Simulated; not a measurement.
Reactions of C3H4FN (`N=C=CCF`).

Gas-phase electronic energies from the program, PBE0-D4/def2-TZVP geometries. CCSD(T)/CBS is the MP2 limit (def2-TZVPP, def2-QZVPP) plus CCSD(T) − MP2 in def2-TZVPP, frozen cores. This one scheme is used for every species, atoms too. No spin–orbit coupling; open shells (•) take unrestricted orbitals. Spin–orbit coupling would lower the free atoms: a little for C, F. One conformer a species, not always the lowest.

Question: Order these by ΔE at CCSD(T)/CBS, lowest first. (Best estimate.)
A. `N=C=CCF` → 3 C• + F• + 4 H• + N•
B. `N=C=CCF` → `[CH]F` + `C=C=N`
C. `N=C=CCF` → `NC1(F)C=C1`
D. `N=C=CCF` → `[CH2]` (triplet) + `N=C=CF`
E. `N=C=CCF` → `C=NC(=C)F`
F. `N=C=CCF` + `NC[SiH3]` → `FCNC[SiH3]` + `C=C=N`
G. `N=C=CCF` + CH₃OH → `COC=C=N` + `CF`

Answer: E (-30.6 kJ/mol), F (-19.1 kJ/mol), G (+63.3 kJ/mol), C (+72.3 kJ/mol), B (+362.8 kJ/mol), D (+474.6 kJ/mol), A (+3706.1 kJ/mol).

Largest T1 diagnostic: 0.018, for `[CH]F`.

Wall times of runs on species here: PBE0-D4/def2-TZVP vibrational analysis (12 runs), 1.9 s to 6.8 min each. They ran on 2 to 4 threads of various AMD EPYC, Arm Neoverse and Intel Xeon processors (where recorded). Some shared hosts; development build.
